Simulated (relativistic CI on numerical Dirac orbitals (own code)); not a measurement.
**Ra67+: sensitivity of the levels to the model**

Base calculation: Dirac-Coulomb-Breit CI, orbitals from a KLI potential per configuration, model QED, unscaled Slater integrals.

CI space (outside the closed core [Ne]): 3s²3p⁶3d³, 3s²3p⁵3d⁴, 3s3p⁶3d⁴, 3s²3p⁶3d²4s, 3s²3p⁶3d²4p, 3s²3p⁶3d²4d, 3s²3p⁵3d³4s, 3s²3p⁶3d²4f, 3s²3p⁵3d³4p, 3s3p⁶3d³4s, 3s²3p⁶3d4s4p, 3p⁶3d⁵, 3p⁵3d⁶, 3p⁵3d⁵4s, 3s²3p⁶3d4s², 3s²3p⁶4s²4p, 3s²3p⁶4s²4d, 3p⁶3d⁴4s, 3p⁵3d⁴4s². Double excitations out of closed p, d and f shells are left out; levels of such configurations are missing from the list, as are those of other unlisted configurations, and high levels can miss mixing partners. These lack a partner that the ground configuration has and come out too high: 3s²3p⁵3d³4p.

Variants: (1) only the first 3 configurations; (2) one mean potential for all configurations. Shifts of the energy above 3s²3p⁶3d³ ²D3/2, in eV, for the lowest level and the first level of each name with at least 55 % of one term (blank where a level changes its place among those of its configuration and J or its character, or is not in the variant):

| Level | Base | Δ(1) | Δ(2) |
| --- | --- | --- | --- |
| 3s²3p⁶3d³ ²D3/2 | 0.000 | 0.000 | 0.000 |
| 3s²3p⁶3d³ ⁴F5/2 | 155.960 | -0.103 | +0.013 |
| 3s²3p⁶3d³ ⁴P1/2 | 170.718 | -0.101 | +0.011 |
| 3s²3p⁶3d³ ⁴F7/2 | 322.532 | -0.163 | +0.025 |
| 3s²3p⁶3d³ ²H11/2 | 339.647 | -0.208 | +0.025 |
| 3s²3p⁶3d³ ²P1/2 | 339.926 | -0.146 | +0.022 |
| 3s²3p⁶3d³ ²F7/2 | 352.437 | -0.172 | +0.022 |
| 3s²3p⁵3d⁴ ²K°15/2 | 687.783 | -0.594 | -0.249 |
| 3s²3p⁵3d⁴ ²I°13/2 | 700.539 | -0.572 | -0.248 |

At this charge energies of transitions that change n are usually good to better than 1 %, and those within a shell (Δn = 0) to a few per cent.

Ionisation energy from the two ground configurations alone: base 7893.71 eV. The NIST ASD value (theoretical) is 7890 eV.

LS names give the leading component of a level, which can be under half, so a name can repeat, a term be missing and a line seem to break the LS rules.

Time and hardware: 3 timed runs behind this took 0.19 to 1.3 s of wall time each, on one thread of Arm Neoverse V2. The hosts were shared with other jobs.
